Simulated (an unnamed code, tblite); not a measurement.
Spin states of Pt(S2CMe)2 (C₄H₆PtS₄), formally d⁸, each relaxed with PBE0-D4/def2-SVP in the unnamed code. Electronic energies in the gas phase.

In the def2 sets Pt takes a core potential; there is no spin–orbit coupling. The xTB rows come from tblite. B3LYP takes the VWN-RPA correlation.

Singlet geometry:

```xyz
15

Pt    0.033   -0.029    0.038
S    -0.102   -1.946   -1.337
C     1.275   -1.366   -2.123
C     1.897   -2.041   -3.292
S     1.845    0.085   -1.474
H     2.974   -1.826   -3.340
H     1.730   -3.127   -3.251
H     1.434   -1.662   -4.218
S     0.167    1.889    1.410
C    -1.228    1.324    2.177
C    -1.921    2.061    3.266
S    -1.781   -0.142    1.547
H    -2.474    1.369    3.917
H    -1.203    2.646    3.859
H    -2.646    2.765    2.823
```

Triplet geometry:

```xyz
15

Pt    0.010    0.074   -0.090
S    -0.306    1.993    1.092
C     1.438    2.213    1.132
C     2.164    3.143    2.026
S     2.123    0.780    0.380
H     3.176    3.338    1.637
H     1.637    4.108    2.088
H     2.272    2.754    3.058
S     0.274   -1.958   -1.293
C    -1.414   -2.049   -1.330
C    -2.158   -3.188   -1.927
S    -2.169   -0.738   -0.576
H    -3.152   -2.869   -2.270
H    -1.595   -3.628   -2.762
H    -2.298   -3.973   -1.164
```

Only these spin states were relaxed.

```json
{"level": "GFN1-xTB", "triplet − singlet (kcal/mol)": "46.0", "lowest of these": "singlet"}
{"level": "GFN2-xTB", "triplet − singlet (kcal/mol)": "40.3", "lowest of these": "singlet"}
{"level": "PBE-D4/def2-TZVP", "triplet − singlet (kcal/mol)": "37.6", "lowest of these": "singlet"}
{"level": "r2SCAN-D4/def2-TZVP", "triplet − singlet (kcal/mol)": "38.1", "lowest of these": "singlet"}
{"level": "B3LYP-D4/def2-TZVP", "triplet − singlet (kcal/mol)": "42.6", "lowest of these": "singlet"}
{"level": "PBE0-D4/def2-TZVP", "triplet − singlet (kcal/mol)": "42.1", "lowest of these": "singlet"}
{"level": "BHLYP-D4/def2-TZVP", "triplet − singlet (kcal/mol)": "45.5", "lowest of these": "singlet"}
```

```
  state  donor atoms  mean metal–ligand distance (Å)  range (Å)  Mulliken spin on the metal (PBE0)
singlet            4                           2.362  2.36–2.36                                  0
triplet            4                           2.326  2.28–2.38                               0.32
```

⟨S²⟩ at PBE0-D4/def2-TZVP: singlet 0.00 (pure 0.00), triplet 2.01 (pure 2.00). The unpaired electrons of the triplet sit mostly on the ligands.

Change of the triplet − singlet gap on mixing in exact exchange, in kcal/mol: PBE to PBE0 (25 % exact exchange) 4.5.

The xTB methods have no spin-polarisation term.

Wall time of the runs with 15 atoms in the input: PBE-D4/def2-TZVP single point in the unnamed code (2 runs), 6.5 to 13 s each on 4 threads; r2SCAN-D4/def2-TZVP single point in the unnamed code (2 runs), 14 to 27 s each on 4 threads; B3LYP-D4/def2-TZVP single point in the unnamed code (2 runs), 13 to 42 s each on 4 threads; PBE0-D4/def2-TZVP single point in the unnamed code (2 runs), 14 to 48 s each on 4 threads; BHLYP-D4/def2-TZVP single point in the unnamed code (2 runs), 17 to 51 s each on 4 threads; PBE0-D4/def2-SVP relaxation in the unnamed code (2 runs), 59 to 85 s each on 4 threads. They ran on Intel Xeon Platinum 8175M. Each time covers all that its run computed. The hosts were shared with other jobs. The unnamed code was a development build.
